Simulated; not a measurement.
The numbers below are computed, except where a source is named.
All-electron atom: Fm III in [Rn] 5f12.

Code: a radial shooting solver on a logarithmic mesh with Libxc functionals. Model: scalar-relativistic Kohn-Sham, PBE, spin-unpolarised, spherical densities, point nucleus.

Energy parts (eV):
part                       energy
total                  -945131.44
kinetic                1161631.62
electron-nucleus      -2437748.92
Hartree                 345968.92
exchange-correlation    -14983.06

Orbitals (lengths in bohr, moments of r in powers of bohr; r(max) is where P^2 peaks):
orbital  occ.  eigenvalue (eV)    r(max)
1s          2        -143008.7  0.006887
2s          2        -27643.46   0.04214
2p          6        -22158.33   0.03708
3s          2        -7169.244    0.1201
3p          6        -5677.511    0.1253
3d         10        -4560.585    0.1029
4s          2        -1921.691    0.2665
4p          6        -1436.966    0.2895
4d         10        -1011.391    0.2919
4f         14        -580.9853    0.2497
5s          2        -451.9069    0.5423
5p          6        -296.7715    0.6084
5d         10        -151.1857    0.6781
5f         12         -19.6867    0.8249
6s          2         -74.8924     1.139
6p          6         -39.6359     1.396
6d          0         -13.0214     2.109
7s          0         -15.7642     2.879

The highest occupied level is 5f at -19.687 eV. For comparison, the ionisation energy in NIST's Atomic Spectra Database is 23.2 eV (semi-empirical). In exact Kohn-Sham theory the highest level is minus the ionisation energy, but local and semilocal functionals leave it too shallow, through self-interaction and a potential that decays too fast; potentials with the right tail come closer.

Beside tabulated values, note that spin-unpolarised runs miss the spin-polarisation part of the exchange energy of open shells, and scalar-relativistic runs lack spin-orbit coupling.

Time and hardware: the run behind this needed 0.21 s (wall time) on one thread (processor not recorded).
